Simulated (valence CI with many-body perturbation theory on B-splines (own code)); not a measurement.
**Hs³⁵⁺: key properties**

Computed by relativistic CI+MBPT: five valence electrons over a frozen Dirac-Fock core [Xe] 4f14, radial functions for each j: 7 s, 7 p, 8 d, 6 f, 4 g, 1 h, with the one-electron correlation potential Σ1 (screened to all orders), the two-electron term Σ2, the three-electron term Σ3, Breit, model QED; selected single and double excitations, second order for the rest (own B-spline code, finite nucleus).

The last digits are not significant, and no measured levels were compared; by estimate large intervals hold to a few tenths of a per cent, small ones and those within an open d or f shell to about a per cent. The list stops below the first excitations out of the core. Only levels of the ground parity were solved; by the run's estimate the other parity begins above the list, which can be wrong where configurations are misplaced.

Levels are named by their leading jj configuration (3d3/2^4 stands for four electrons in 3d with j = 3/2), which in mixed levels can hold well under half, so a name can repeat and another be missing.

Rates and lifetimes use the calculated energies. Strong lines usually hold to 10 to 20 %, long lifetimes can be off by a factor of two.

Question: What is the ground level?

Answer: (5d3/2^4 5d5/2) J=5/2, composition 27 % 5d⁵ ²D + 23 % 5d⁵ ⁴P + 19 % 5d⁵ ²F, g = 1.251.

Question: How well does LS coupling describe the low levels?

Answer: Among the lowest 20 levels the leading LS term, summed over configurations, holds 49 % on average. For single configurations the figures are 49 % in LS and 98 % in jj coupling. Terms mix most in the J = 5/2 level at 0.00 eV, where the leading one holds 27 %.

Question: What is the ionisation energy?

Answer: 1181 eV; NIST lists 1180 ± 5 eV (theoretical).

The calculation behind this took 5.2 min on one thread of Arm Neoverse V1. The host was shared with other jobs.
